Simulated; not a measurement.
Q: The mean radii <r> (bohr) of the occupied orbitals of an atom or ion are listed with their occupations. Method: scalar-relativistic Kohn-Sham, PBEsol, spin-polarised, spherical densities, finite nucleus; Fermi nuclear charge, rms radius of each element as measured or else 0.836 A^(1/3) + 0.57 fm; computed with a radial shooting solver on a logarithmic mesh with Libxc functionals.

| orbital | occ. | <r> |
|---|---|---|
| 1s down | 1 | 0.01162 |
| 1s up | 1 | 0.01162 |
| 2s up | 1 | 0.04871 |
| 2s down | 1 | 0.04871 |
| 2p up | 3 | 0.04692 |
| 2p down | 3 | 0.04692 |
| 3s up | 1 | 0.1261 |
| 3s down | 1 | 0.1261 |
| 3p up | 3 | 0.1329 |
| 3p down | 3 | 0.1329 |
| 3d up | 5 | 0.1216 |
| 3d down | 5 | 0.1216 |
| 4s up | 1 | 0.2701 |
| 4s down | 1 | 0.2701 |
| 4p up | 3 | 0.2956 |
| 4p down | 3 | 0.2956 |
| 4d up | 5 | 0.3051 |
| 4d down | 5 | 0.3050 |
| 4f up | 7 | 0.2934 |
| 4f down | 7 | 0.2933 |
| 5s up | 1 | 0.5405 |
| 5s down | 1 | 0.5394 |
| 5p up | 3 | 0.6090 |
| 5p down | 3 | 0.6078 |
| 5d up | 5 | 0.6819 |
| 5d down | 5 | 0.6808 |
| 6s up | 1 | 1.023 |
| 6s down | 1 | 1.027 |
| 5f up | 5 | 0.7927 |

Name the element and its charge. Open shells, if any, are filled with parallel spins first.

A: Z = 102, nobelium, charge +17: No17+ in [Hg] 5f5. The 1s radius gives Z: for a bare nucleus <r> = (2 gamma + 1)/(2Z) with gamma = sqrt(1 - (Z/c)^2), 0.01145 bohr for Z = 102, and screening makes it slightly larger (0.01162 here). The occupations add up to 85, and the charge is Z minus that.

Timing: the calculation behind this took 0.4 s of wall time on one thread (processor not recorded).
